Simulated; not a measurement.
Species: the tellurium ion Te+. Configuration: [Kr] 4d10 5s2 5p3 (the NIST ground configuration).

Method: scalar-relativistic Kohn-Sham, PBE, spin-polarised, spherical densities, finite nucleus; open shells are filled with parallel spins first (spin-orbit coupling, left out, can overturn this in heavy ions); Fermi nuclear charge, rms radius 4.7423 fm; computed with a radial shooting solver on a logarithmic mesh with Libxc functionals.

Energy parts (eV):
part                       energy
total                 -184873.573
kinetic                193690.141
electron-nucleus      -446762.146
Hartree                 72969.248
exchange-correlation    -4770.816

Orbitals (lengths in bohr, moments of r in powers of bohr; r(max) is where P^2 peaks; r(90%) holds 90 % of the orbital's charge):
orbital  occ.  eigenvalue (eV)  r(90%)   r(max)
1s up       1        -31635.87  0.0500  0.01794
1s down     1        -31635.78  0.0500  0.01794
2s up       1        -4858.950   0.185   0.1014
2s down     1        -4858.915   0.185   0.1014
2p up       3        -4362.917   0.170  0.08123
2p down     3        -4362.847   0.170  0.08123
3s up       1        -974.0780   0.473   0.2926
3s down     1        -974.0036   0.473   0.2926
3p up       3        -812.8157   0.481   0.2863
3p down     3        -812.7304   0.481   0.2863
3d up       5        -568.9528   0.467   0.2379
3d down     5        -568.8723   0.466   0.2379
4s up       1        -173.3009    1.10   0.7010
4s down     1        -173.1177    1.10   0.7012
4p up       3        -123.3354    1.20   0.7379
4p down     3        -123.1418    1.20   0.7381
4d up       5         -50.6285    1.50   0.8109
4d down     5         -50.2793    1.48   0.8106
5s up       1         -24.2539    2.96    1.789
5s down     1         -22.0650    2.96    1.761
5p up       3         -14.5315    3.63    2.111
5p down     0         -12.2306    3.73    2.094
6s up       0          -5.1973    7.49    4.754
5d up       0          -4.2076    6.57    3.395

The highest occupied level is 5p up at -14.531 eV. Summed over all electrons, <r^2> = 49.08 bohr^2, which gives a Langevin (diamagnetic) susceptibility term of -38.9 x 10^-6 cm^3/mol. Spin moment in Bohr magnetons: 3. The electron density at the nucleus is 2.35e+05 e/bohr^3 (large components only). For comparison, the ionisation energy in NIST's Atomic Spectra Database is 18.6 eV (measured). In exact Kohn-Sham theory the highest level is minus the ionisation energy, but local and semilocal functionals leave it too shallow, through self-interaction and a potential that decays too fast; potentials with the right tail come closer.

Run time: the calculation behind this needed 0.23 s of wall time on one thread of Arm Neoverse V2. The host was shared, so the time is rough.
